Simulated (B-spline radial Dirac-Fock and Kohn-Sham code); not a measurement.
## Relativistic shifts of the levels of Am

System: the Am atom, configuration [Rn] 5f7 7s2.

Both columns are ΔSCF binding energies of the configuration average from a radial finite-basis atomic code: non-relativistic Hartree-Fock with a point nucleus, and Dirac-Fock with a finite nucleus and the Coulomb interaction alone, averaged over the two j levels with weights 2j+1.

```tsv
shell	Hartree-Fock (eV)	Dirac-Fock (eV)	shift (eV)	shift (%)
1s	107999.8	125797.4	+17797.67	+16.48
2s	18991.0	23932.6	+4941.57	+26.02
2p	18367.4	20075.3	+1707.93	+9.30
3s	4890.0	6168.2	+1278.16	+26.14
3p	4583.7	5075.5	+491.76	+10.73
3d	4017.4	3986.9	-30.51	-0.76
4s	1285.5	1637.2	+351.73	+27.36
4p	1141.3	1270.8	+129.51	+11.35
4d	874.0	861.9	-12.13	-1.39
4f	501.2	458.0	-43.15	-8.61
5s	291.1	377.5	+86.33	+29.65
5p	232.2	259.1	+26.89	+11.58
5d	127.7	120.7	-7.05	-5.52
5f	13.04	4.67	-8.37	-64.17
6s	43.72	58.47	+14.75	+33.73
6p	25.46	27.83	+2.37	+9.31
7s	4.24	5.01	+0.77	+18.07
```

Relativity binds 1s, 2s, 2p, 3s, 3p, 4s, 4p, 5s, 5p, 6s, 6p, 7s more strongly, among those listed most of all 6s in relative terms, and 3d, 4d, 4f, 5d, 5f more weakly, because the contracted s and p shells screen the nucleus better.

Values without a named source are computed, but for edge energies of neutral atoms, which are taken from tables.
